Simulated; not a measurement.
Gas-phase electronic energies from the program, PBE0-D4/def2-TZVP geometries. CCSD(T)/CBS adds triple-zeta CCSD(T) − MP2 to the extrapolated MP2 energy (def2 sets, frozen cores). This one scheme is used for every species. Functionals use def2-TZVPP. For Ge outer-core shells are correlated without core-valence functions, which leaves a few kJ/mol of doubt a bond. Scalar relativity is left out up to krypton. One conformer a species, not always the lowest.

`C[CH2][GeH2][Cl]` + NH₃ → `[NH2][GeH2][Cl]` + `CC`  (ligand exchange at a Ge–C bond)

`C[CH2][GeH2][Cl]`:

```xyz
11

C     0.720   -0.804    0.953
C     0.517    0.529    0.249
Ge   -1.042    0.549   -0.921
Cl   -0.736   -0.981   -2.426
H    -0.132   -1.056    1.590
H     1.610   -0.783    1.587
H     0.844   -1.617    0.234
H     0.387    1.343    0.969
H     1.383    0.787   -0.366
H    -2.336    0.162   -0.186
H    -1.215    1.871   -1.684
```

NH₃:

```xyz
4

N     0.216    0.148    0.105
H     0.246    0.103   -0.907
H     0.216   -0.805    0.445
H    -0.677    0.553    0.357
```

`[NH2][GeH2][Cl]`:

Z-matrix (Å, degrees):
```
Ge
Cl 1 2.176
N 1 1.818 2 112.8
H 1 1.530 2 105.8 3 -118.7
H 1 1.530 2 105.8 3 118.7
H 3 1.010 1 115.0 2 -64.0
H 3 1.010 1 115.0 2 64.0
```

`CC`:

Cartesian coordinates in Å:
```
C 0.186 0.533 -0.508
C -0.186 -0.533 0.508
H 1.096 0.266 -1.050
H -0.606 0.674 -1.247
H 0.363 1.498 -0.027
H -1.096 -0.266 1.050
H 0.606 -0.674 1.246
H -0.363 -1.498 0.027
```

| level | ΔE (kcal/mol) |
| --- | --- |
| PBE-D4 | -5.6 |
| revPBE-D4 | -5.5 |
| MP2/def2-QZVPP | -5.3 |
| SCS-MP2/def2-QZVPP | -6.3 |

Q: What does CCSD(T)/CBS give? (Best estimate.)

A: The calculation gave: -5.1 kcal/mol. The listed levels differ from it by -0.5, -0.4, -0.2, -1.2 kcal/mol.

Largest T1 diagnostic among the species: 0.010.

Leaving LDA and LC-ωPBE aside and taking each functional with its dispersion term where it has one, the values, not all of them listed here, spread over 1.9 kcal/mol, from B2PLYP to revPBE-D4. LDA lies +0.8 kcal/mol from PBE without D4. In def2-TZVPP, CCSD(T) changes the Hartree–Fock value by +3.8 kcal/mol (the triples alone add +0.3 kcal/mol) and MP2 changes it by +4.0 kcal/mol. The D4 term adds +1.4 kcal/mol with B3LYP and +0.8 kcal/mol with PBE0; it sums over pairs of atoms, weighted by their polarisabilities, and B3LYP, whose exchange is more repulsive, gets the larger term.

B3LYP here is the variant with VWN-RPA as its local correlation; programs differ in this.

CCSD(T)/CBS has its own doubt, a few kJ/mol and more with outer-core shells, so smaller differences from it don't rank the levels.

Wall times of runs on species here (4 to 11 atoms): revPBE-D4/def2-TZVPP single point (4 runs), 0.56 to 1.9 s each on 2 to 4 threads; PBE-D4/def2-TZVPP single point (4 runs), 0.75 to 2.2 s each on 2 to 4 threads; LC-wPBE/def2-TZVPP single point (2 runs), 0.75 to 2.4 s each on 2 to 4 threads; MP2/def2-QZVPP single point (2 runs), 14 to 21 s each on 2 to 4 threads; CCSD(T)/def2-TZVPP single point (4 runs), 1.6 s to 2.5 min each on 2 to 4 threads; CCSD(T)/def2-QZVPP single point (2 runs), 10 s to 4.8 min each on 2 threads. The processor was AMD EPYC 7R13 (where recorded). Some hosts were shared with other jobs. The program was a development build.
